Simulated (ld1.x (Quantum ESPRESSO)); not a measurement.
**Scattering properties, PAW potential for thulium**

ld1.x (Quantum ESPRESSO) 7.5 input, shortened:

```
&input
   title='Tm', zed=69., rel=1, dft='PZ', iswitch=3,
   config='[Xe] 4f12 5d1 6s1.75 6p0.25'
 /
 &inputp
   pseudotype=3, lpaw=.true., tm=.true., lloc=-1, rcloc=1.75,
   nlcc=.true., new_core_ps=.true., rcore=1.20,
   which_augfun='PSQ', rmatch_augfun_nc=.true.
 /
6
5S  1  0   2.00   0.00  1.80  2.20  0.0
6S  2  0   1.75   0.00  1.80  2.20  0.0
5P  2  1   6.00   0.00  1.90  2.15  0.0
6P  3  1   0.25   0.00  1.90  2.15  0.0
5D  3  2   1.00   0.00  1.60  2.05  0.0
5D  3  2   0.00   3.30  1.60  2.05  0.0
 &test
   configts(1)='5s2 5p6 5d1 6s1.75 6p0.25'
 /
```

The phase is arctan(r·u′/u) with u = r·R(r), unwrapped; energies in Ry, scanned from -6 to 5 Ry. A pole is an energy at which the radial function vanishes at the test radius. The pseudo phase is shifted by a multiple of π to meet the all-electron one at the reference energy, and phase errors are pseudo minus all-electron; the curves can meet again beyond the range given. Levels narrower than the energy grid can be missing from the lists of poles.

```csv
channel,radius (bohr),reference energy (Ry),"poles, all-electron","poles, pseudo",unbroken range about the reference energy with phases within 0.05 rad,phase error 1 Ry above the reference energy (rad)
s,2.39,-0.36,"-4.12, 4.74","-4.12, 4.87",the whole range,+0.003
p,2.39,-0.12,-1.87,-1.87,the whole range,+0.000
d,2.39,-0.18,1.29,1.29,the whole range,+0.000
```

The ghost test of this file was not conclusive. Its overlap operator is not positive definite in a basis up to 400 Ry (lowest eigenvalue p -0.06), so the file is unfit for use: the generalised eigenproblem breaks down once the basis is large enough, and its test numbers describe a broken file.

Phases in the d channel:

```tsv
E (Ry)	all-electron	pseudo
-6.00	1.394	1.394
-5.48	1.385	1.385
-4.96	1.374	1.374
-4.44	1.361	1.361
-3.92	1.345	1.345
-3.40	1.325	1.325
-2.88	1.298	1.298
-2.36	1.260	1.260
-1.84	1.200	1.200
-1.32	1.090	1.091
-0.80	0.818	0.819
-0.28	-0.158	-0.158
0.24	-1.161	-1.161
0.76	-1.446	-1.446
1.28	-1.569	-1.569
1.80	-1.646	-1.646
2.32	-1.710	-1.710
2.84	-1.777	-1.777
3.36	-1.863	-1.863
3.88	-2.000	-1.999
4.40	-2.281	-2.279
4.92	-2.994	-2.979
```

Cost: the calculation behind this took 3 s on one thread (processor not recorded).
